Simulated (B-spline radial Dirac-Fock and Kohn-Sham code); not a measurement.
Form factor and incoherent scattering function of Ra⁵⁺

System: the Ra⁵⁺ ion, [Xe] 4f14 5d10 6s2 6p3.

Input of the calculation (task.json; shells as n, l, electrons):

```json
{"items": [{
  "Z": 88,
  "q": 5,
  "cfg": [[1, 0, 2], [2, 0, 2], [2, 1, 6], [3, 0, 2], [3, 1, 6], [3, 2, 10], [4, 0, 2], [4, 1, 6], [4, 2, 10], [4, 3, 14], [5, 0, 2], [5, 1, 6], [5, 2, 10], [6, 0, 2], [6, 1, 3]],
  "A": 226,
  "rrms": 5.7211,
  "do": ["scatter"],
  "s": [0.0, 0.08, 0.1, 0.12, 0.15, 0.18, 0.22, 0.26, 0.32, 0.39, 0.47, 0.56, 0.68, 0.82, 0.99, 1.2, 1.45, 1.76, 2.12, 2.56, 3.1, 3.74, 4.52],
  "pz": [0, 0.1, 0.15, 0.21, 0.31, 0.45, 0.66, 0.96, 1.4, 2.0, 3.0, 4.3, 6.3, 9.2, 13.0, 20.0, 28.0, 42.0, 61.0, 88.0, 130.0],
  "hv_scatter": [5000, 10000, 17479.3, 50000, 100000, 200000, 500000, 1000000]
}]}
```

Run with: `python xray_run.py task.json out`

These are calculated numbers from a B-spline atomic structure program; the model is Dirac-Fock orbitals of the configuration average with a finite nucleus. f₀ is the Fourier transform of the spherical electron density, S the Waller-Hartree incoherent function, and s = sin θ/λ. The electron scattering factor follows from the Mott-Bethe formula f_e = 0.023934 Å⁻¹·(Z − f₀)/s².

| s (Å⁻¹) | f₀ | S | f_e (Å) |
| --- | --- | --- | --- |
| 0 | 83.000 | 0.000 | – |
| 0.08 | 81.166 | 1.807 | 25.559 |
| 0.1 | 80.196 | 2.698 | 18.678 |
| 0.12 | 79.067 | 3.687 | 14.848 |
| 0.15 | 77.134 | 5.273 | 11.559 |
| 0.18 | 74.998 | 6.897 | 9.605 |
| 0.22 | 71.980 | 9.018 | 7.922 |
| 0.26 | 68.916 | 11.033 | 6.757 |
| 0.32 | 64.461 | 13.834 | 5.502 |
| 0.39 | 59.661 | 16.827 | 4.459 |
| 0.47 | 54.742 | 20.028 | 3.603 |
| 0.56 | 49.860 | 23.460 | 2.911 |
| 0.68 | 44.289 | 27.767 | 2.263 |
| 0.82 | 38.945 | 32.321 | 1.746 |
| 0.99 | 33.698 | 37.018 | 1.326 |
| 1.2 | 28.430 | 41.616 | 0.990 |
| 1.45 | 23.411 | 46.060 | 0.735 |
| 1.76 | 18.930 | 50.804 | 0.534 |
| 2.12 | 15.742 | 55.591 | 0.385 |
| 2.56 | 13.435 | 60.442 | 0.272 |
| 3.1 | 11.251 | 64.851 | 0.191 |
| 3.74 | 8.887 | 68.441 | 0.135 |
| 4.52 | 6.728 | 71.499 | 0.095 |

f₀ starts at the number of electrons, 83, and has fallen to half at s ≈ 0.75 Å⁻¹. The sum of ⟨r²⟩ over the electrons is 40.49 bohr². For an ion f_e diverges as s goes to zero, because of the net charge.
